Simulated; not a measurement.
# Nudged elastic band run: BH5InNOS

Input:

```yaml
crystal:
  periodic: [false, false, false]
  atoms:
    - { symbol: "N", position_ang: [0.797772, 1.249793, 1.566513] }
    - { symbol: In, position_ang: [0.556975, 0.114814, -0.0811] }
    - { symbol: O, position_ang: [1.871494, 0.823139, -1.412596] }
    - { symbol: B, position_ang: [-0.953834, -1.514662, -0.455482] }
    - { symbol: S, position_ang: [-2.70876, -1.318365, -0.52601] }
    - { symbol: H, position_ang: [1.588343, 1.86967, 1.643351] }
    - { symbol: H, position_ang: [0.450933, 1.002099, 2.47804] }
    - { symbol: H, position_ang: [1.864562, 0.425078, -2.278893] }
    - { symbol: H, position_ang: [-0.616629, -2.648809, -0.635189] }
    - { symbol: H, position_ang: [-2.850866, -0.002746, -0.298634] }
basis:
  gaussian: { orbitals: def2-SVP }
hamiltonian:
  xc: { name: BHLYP }
neb:
  order_check: false
  images: 5
  f_tol: 0.05
  max_iterations: 60
  final_atoms:
    - { symbol: "N", position_ang: [0.95259475, 1.41382935, 1.66050093] }
    - { symbol: In, position_ang: [0.76969155, 0.24698428, 0.01599674] }
    - { symbol: O, position_ang: [1.8639717, 1.12732083, -1.41144351] }
    - { symbol: B, position_ang: [-0.31143639, -1.68108515, -0.20202373] }
    - { symbol: S, position_ang: [-1.96052895, -1.59322209, -0.83469319] }
    - { symbol: H, position_ang: [1.7008087, 2.0898325, 1.67588823] }
    - { symbol: H, position_ang: [0.80241048, 1.05077647, 2.58793649] }
    - { symbol: H, position_ang: [1.90183189, 0.68130075, -2.25307008] }
    - { symbol: H, position_ang: [-2.73421363, -2.66529532, -0.56336101] }
    - { symbol: H, position_ang: [-2.98514008, -0.67043062, -0.67573088] }
  initial_path:
    images:
      - { positions_ang: [[0.797772, 1.249793, 1.566513], [0.556975, 0.114814, -0.0811], [1.871494, 0.823139, -1.412596], [-0.953834, -1.514662, -0.455482], [-2.70876, -1.318365, -0.52601], [1.588343, 1.86967, 1.643351], [0.450933, 1.002099, 2.47804], [1.864562, 0.425078, -2.278893], [-0.616629, -2.648809, -0.635189], [-2.850866, -0.002746, -0.298634]] }
      - { positions_ang: [[0.59867949, 1.25589185, 1.48053107], [0.63479276, 0.09500136, -0.14516997], [1.99799105, 0.83901647, -1.37981185], [-0.88860953, -1.51415565, -0.57992994], [-2.55749002, -1.32166619, -0.34323752], [1.31367366, 1.95076689, 1.51794363], [0.42741026, 0.9606241, 2.39554306], [2.11763078, 0.43514897, -2.21546167], [-1.09431529, -2.60396659, -0.797079], [-2.54977316, -0.09665021, 0.06667219]] }
      - { positions_ang: [[0.39958698, 1.2619907, 1.39454914], [0.71261052, 0.07518873, -0.20923993], [2.1244881, 0.85489395, -1.34702771], [-0.82338507, -1.51364929, -0.70437788], [-2.40622004, -1.32496738, -0.16046505], [1.03900433, 2.03186378, 1.39253626], [0.40388752, 0.9191492, 2.31304612], [2.37069956, 0.44521993, -2.15203034], [-1.57200159, -2.55912418, -0.958969], [-2.24868031, -0.19055443, 0.43197839]] }
      - { positions_ang: [[0.20049447, 1.26808954, 1.30856721], [0.79042828, 0.05537609, -0.2733099], [2.25098515, 0.87077142, -1.31424356], [-0.7581606, -1.51314294, -0.82882582], [-2.25495007, -1.32826857, 0.02230743], [0.76433499, 2.11296067, 1.26712889], [0.38036479, 0.8776743, 2.23054918], [2.62376834, 0.4552909, -2.08859901], [-2.04968788, -2.51428177, -1.12085901], [-1.94758747, -0.28445864, 0.79728458]] }
      - { positions_ang: [[0.45119456, 1.31666948, 1.42587845], [0.78351603, 0.11924549, -0.17687435], [2.12198066, 0.95628789, -1.34664354], [-0.60925253, -1.56912368, -0.61989179], [-2.15680969, -1.41658641, -0.26335945], [1.07649289, 2.10525128, 1.403382], [0.52104668, 0.93537503, 2.34967829], [2.38312286, 0.53062752, -2.1434227], [-2.27786313, -2.56461962, -0.93502634], [-2.29343834, -0.41311597, 0.30627943]] }
      - { positions_ang: [[0.70189465, 1.36524941, 1.54318969], [0.77660379, 0.18311488, -0.0804388], [1.99297618, 1.04180436, -1.37904352], [-0.46034446, -1.62510441, -0.41095776], [-2.05866932, -1.50490425, -0.54902632], [1.38865079, 2.09754189, 1.53963512], [0.66172858, 0.99307575, 2.46880739], [2.14247737, 0.60596414, -2.19824639], [-2.50603838, -2.61495747, -0.74919367], [-2.63928921, -0.5417733, -0.18472573]] }
      - { positions_ang: [[0.95259475, 1.41382935, 1.66050093], [0.76969155, 0.24698428, 0.01599674], [1.8639717, 1.12732083, -1.41144351], [-0.31143639, -1.68108515, -0.20202373], [-1.96052895, -1.59322209, -0.83469319], [1.7008087, 2.0898325, 1.67588823], [0.80241048, 1.05077647, 2.58793649], [1.90183189, 0.68130075, -2.25307008], [-2.73421363, -2.66529532, -0.56336101], [-2.98514008, -0.67043062, -0.67573088]] }
```

Run as:

```bash
$ dft run input.yaml --threads 2 --pin off --max-ram 3072MiB --backend cpu --events-out ev --progress --plain --runs-dir out
```

Output, in part (warnings, iteration lines, the closing report on the highest movable image, with atoms numbered from 0):

```
NEB end point (image 0): max|allowed force component| = 9.097e-3 eV/Å (the criterion of neb.relax_end_points is 1.000e-2)
NEB end point (image 6): max|allowed force component| = 2.048e-2 eV/Å (the criterion of neb.relax_end_points is 1.000e-2)
NEB iter   1: max|band force component| = 8.383e0 eV/Å  barrier→ = 7.9162 eV  barrier← = 3.8036 eV  Δτ_max = 0.1994 Å  (220 SCF iters)
NEB iter   2: max|band force component| = 3.701e0 eV/Å  barrier→ = 6.3685 eV  barrier← = 2.2558 eV  Δτ_max = 0.2000 Å  (173 SCF iters)
NEB iter   3: max|band force component| = 2.692e0 eV/Å  barrier→ = 5.3975 eV  barrier← = 1.2848 eV  Δτ_max = 0.1995 Å  (171 SCF iters)
NEB iter   4: max|band force component| = 1.756e0 eV/Å  barrier→ = 5.1375 eV  barrier← = 1.0249 eV  Δτ_max = 0.1946 Å  (174 SCF iters)
NEB iter   5: max|band force component| = 1.437e0 eV/Å  barrier→ = 5.1350 eV  barrier← = 1.0223 eV  Δτ_max = 0.1976 Å  (172 SCF iters)
NEB iter   6: max|band force component| = 1.375e0 eV/Å  barrier→ = 5.0138 eV  barrier← = 0.9011 eV  Δτ_max = 0.2000 Å  (172 SCF iters)
NEB iter   7: max|band force component| = 1.351e0 eV/Å  barrier→ = 4.6123 eV  barrier← = 0.4996 eV  Δτ_max = 0.2000 Å  (172 SCF iters)
NEB iter   8: max|band force component| = 1.356e0 eV/Å  barrier→ = 4.3501 eV  barrier← = 0.2374 eV  Δτ_max = 0.2000 Å  (174 SCF iters)
NEB iter   9: max|band force component| = 1.442e0 eV/Å  barrier→ = 5.1454 eV  barrier← = 1.0328 eV  Δτ_max = 0.1004 Å  (174 SCF iters)
NEB iter  10: max|band force component| = 1.354e0 eV/Å  barrier→ = 5.1650 eV  barrier← = 1.0524 eV  Δτ_max = 0.1033 Å  (179 SCF iters)
NEB iter  11: max|band force component| = 1.353e0 eV/Å  barrier→ = 5.0394 eV  barrier← = 0.9268 eV  Δτ_max = 0.2000 Å  (177 SCF iters)
NEB iter  12: max|band force component| = 1.298e0 eV/Å  barrier→ = 4.9513 eV  barrier← = 0.8387 eV  Δτ_max = 0.0997 Å  (182 SCF iters)
NEB iter  13: max|band force component| = 9.131e-1 eV/Å  barrier→ = 4.8374 eV  barrier← = 0.7248 eV  Δτ_max = 0.1744 Å  (181 SCF iters)
NEB iter  14: max|band force component| = 1.055e0 eV/Å  barrier→ = 4.8265 eV  barrier← = 0.7138 eV  Δτ_max = 0.0853 Å  (176 SCF iters)
NEB iter  15: max|band force component| = 6.791e-1 eV/Å  barrier→ = 4.7403 eV  barrier← = 0.6276 eV  Δτ_max = 0.1707 Å  (179 SCF iters)
NEB iter  16: max|band force component| = 5.761e-1 eV/Å  barrier→ = 4.6818 eV  barrier← = 0.5692 eV  CI = image 4  Δτ_max = 0.1974 Å  (179 SCF iters)
NEB iter  17: max|band force component| = 1.123e0 eV/Å  barrier→ = 4.8994 eV  barrier← = 0.7868 eV  CI = image 4  Δτ_max = 0.1003 Å  (185 SCF iters)
NEB iter  18: max|band force component| = 1.183e0 eV/Å  barrier→ = 4.9583 eV  barrier← = 0.8457 eV  CI = image 4  Δτ_max = 0.1768 Å  (184 SCF iters)
NEB iter  19: max|band force component| = 8.788e-1 eV/Å  barrier→ = 5.0184 eV  barrier← = 0.9058 eV  CI = image 4  Δτ_max = 0.2000 Å  (180 SCF iters)
NEB iter  20: max|band force component| = 6.610e-1 eV/Å  barrier→ = 5.0411 eV  barrier← = 0.9285 eV  CI = image 4  Δτ_max = 0.0998 Å  (174 SCF iters)
NEB iter  21: max|band force component| = 5.155e-1 eV/Å  barrier→ = 5.0035 eV  barrier← = 0.8909 eV  CI = image 4  Δτ_max = 0.1243 Å  (180 SCF iters)
NEB iter  22: max|band force component| = 3.384e-1 eV/Å  barrier→ = 4.9659 eV  barrier← = 0.8533 eV  CI = image 4  Δτ_max = 0.0665 Å  (182 SCF iters)
NEB iter  23: max|band force component| = 1.664e-1 eV/Å  barrier→ = 4.9557 eV  barrier← = 0.8431 eV  CI = image 4  Δτ_max = 0.0925 Å  (182 SCF iters)
NEB iter  24: max|band force component| = 1.242e-1 eV/Å  barrier→ = 4.9486 eV  barrier← = 0.8360 eV  CI = image 4  Δτ_max = 0.1337 Å  (178 SCF iters)
NEB iter  25: max|band force component| = 2.109e-1 eV/Å  barrier→ = 4.9441 eV  barrier← = 0.8315 eV  CI = image 4  Δτ_max = 0.0669 Å  (178 SCF iters)
NEB iter  26: max|band force component| = 1.634e-1 eV/Å  barrier→ = 4.9411 eV  barrier← = 0.8285 eV  CI = image 4  Δτ_max = 0.0668 Å  (180 SCF iters)
NEB iter  27: max|band force component| = 8.626e-2 eV/Å  barrier→ = 4.9398 eV  barrier← = 0.8272 eV  CI = image 4  Δτ_max = 0.0417 Å  (181 SCF iters)
NEB iter  28: max|band force component| = 5.431e-2 eV/Å  barrier→ = 4.9390 eV  barrier← = 0.8264 eV  CI = image 4  Δτ_max = 0.0307 Å  (179 SCF iters)
NEB iter  29: max|band force component| = 2.987e-2 eV/Å  barrier→ = 4.9386 eV  barrier← = 0.8260 eV  CI = image 4  Δτ_max = 0.0210 Å  (178 SCF iters)
NEB iter  30: max|band force component| = 1.266e-1 eV/Å  barrier→ = 4.9383 eV  barrier← = 0.8257 eV  CI = image 4  Δτ_max = 0.0469 Å  (33 SCF iters)
NEB iter  31: max|band force component| = 2.551e-2 eV/Å  barrier→ = 4.9380 eV  barrier← = 0.8254 eV  CI = image 4  Δτ_max = 0.0000 Å  (330 SCF iters)
Total energy: -20288.33144157 eV, -745.5824285528 hartree
Atom 0 at     0.904019     1.231147     1.626558 Å, force    -0.002722    -0.000578     0.001308 eV/Å
Atom 1 at     0.694623     0.246165    -0.128818 Å, force    -0.001679     0.005021     0.002000 eV/Å
Atom 2 at     1.938414     1.150880    -1.411387 Å, force     0.000633     0.004092    -0.003378 eV/Å
Atom 3 at    -0.521689    -1.565006    -0.563007 Å, force     0.006282    -0.010378     0.003960 eV/Å
Atom 4 at    -2.297239    -1.687442    -0.919377 Å, force    -0.005765     0.004124    -0.008841 eV/Å
Atom 5 at     1.698058     1.842186     1.738888 Å, force     0.003871     0.001240    -0.000566 eV/Å
Atom 6 at     0.659783     0.818282     2.511716 Å, force     0.001478    -0.001596     0.002391 eV/Å
Atom 7 at     1.993176     0.780323    -2.287995 Å, force    -0.000815    -0.000287    -0.001244 eV/Å
Atom 8 at    -1.923899    -2.286749     0.286038 Å, force    -0.003997    -0.000163     0.005613 eV/Å
Atom 9 at    -3.145256    -0.529774    -0.852616 Å, force     0.002714    -0.001474    -0.001242 eV/Å
Dipole moment:    -0.868715    -0.314976     0.054286 e Å
```

The forces met the threshold. The band force fell under the threshold earlier too, but the program's further tests of the path sent the band on. Neighbouring images differ by up to 3.2 eV, so the band resolves the path poorly. A vibrational analysis at the climbing image gives one clearly imaginary mode, 1421i cm⁻¹: a first-order saddle point. The orbitals stay closed-shell, which can raise the energy where a bond breaks towards radicals; this wasn't checked here.

Final band (atoms are numbered from 1 in the order of the input):

| image | path coordinate (Å) | energy (eV) | B4–H9 (Å) | S5–H9 (Å) |
| --- | --- | --- | --- | --- |
| 0 | 0.00 | 0.00 | 1.20 | 2.48 |
| 1 | 0.77 | 0.00 | 1.20 | 2.48 |
| 2 | 1.54 | 0.07 | 1.20 | 2.40 |
| 3 | 2.31 | 1.77 | 1.24 | 1.91 |
| 4 | 3.08 | 4.94 | 1.79 | 1.40 |
| 5 | 3.94 | 4.23 | 2.47 | 1.34 |
| 6 | 4.81 | 4.11 | 2.64 | 1.35 |

Run time: 7.5 min on 2 threads of Arm Neoverse V2 (shared host), peak memory 0.27 GiB.
